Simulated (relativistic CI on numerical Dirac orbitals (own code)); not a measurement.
What each ingredient does to the levels of Mt

Base calculation: Dirac-Coulomb-Breit CI, orbitals from a KLI potential per configuration, QED by a radiative potential, valence Slater integrals scaled by 0.85, P86 correlation energy added to each configuration.

Configurations in the expansion (outside the closed core [Rn] 5f14): 6d7 7s2, 6d8 7s, 6d9, 6d7 7s 7p, 6d6 7s2 7p, 6d7 7s 7d, 6d8 7p, 6d6 7s2 8s, 6d7 7s 8s, 6d6 7s2 8p, 6d8 7d, 6d6 7s2 9s, 6d6 7s2 6f, 6d6 7s2 9p, 6d7 7p2, 6d6 7p3, 6d6 7p2 8s. Double excitations out of closed p, d and f shells are left out; levels of such configurations are missing from the list, as are those of other unlisted configurations, and high levels can miss mixing partners. These lack a partner that the ground configuration has and come out too high: 6d6 7s2 8p, 6d6 7s2 9s, 6d6 7s2 6f, 6d6 7s2 9p.

The lowest level and the first level of each name with at least 55 % of one term (blank where a level has no safe partner in the second run):

| Level | Base (cm⁻¹) | Shift (cm⁻¹) |
| --- | --- | --- |
| 6d7 7s2 4F_9/2 | 0.0 | 0.0 |
| 6d7 7s2 4F_7/2 | 11497.7 | -2.0 |
| 6d7 7s2 4P_5/2 | 18002.8 | +0.8 |
| 6d7 7s2 2H_11/2 | 22511.9 | -7.2 |
| 6d7 7s2 2G_7/2 | 22634.9 | -21.6 |
| 6d8 7s 4F_9/2 | 23011.4 | -270.1 |
| 6d7 7s2 2F_5/2 | 27486.4 | -26.7 |
| 6d7 7s2 4P_1/2 | 30896.3 | -30.5 |
| 6d7 7s2 2H_9/2 | 34333.6 | -18.9 |
| 6d7 7s2 2D_3/2 | 36179.9 | -48.3 |
| 6d8 7s 4F_5/2 | 37316.1 | -262.4 |
| 6d8 7s 4P_1/2 | 39618.4 | -258.2 |

Correlation outside the listed configurations is missing or only estimated: errors of thousands of cm⁻¹ between configurations and terms are usual at this charge. Rates and lifetimes follow the computed energies and can be off by large factors. The fine structure of a lone outer electron comes out too small, for d and f at times inverted, and misplaced configurations move strength between like terms.

(1) One thing was changed in a second run, which moved the levels as shown. Which?
A. Breit term removed
B. QED terms removed
C. one mean potential for all configurations
D. no correlation estimate
E. self-excluded LDA correlation estimate
F. configuration mixing switched off

Results:

(1) E. Self-excluded LDA correlation estimate. A correlation estimate moves all levels of a configuration together before mixing; mixed levels move by a weighted share.

LS names give the leading component of a level, which can be under half, so a name can repeat, a term be missing and a line seem to break the LS rules.

Cost: two timed runs behind this needed 3.8 s of wall time each, on one thread of Arm Neoverse V2. The hosts were shared with other jobs.
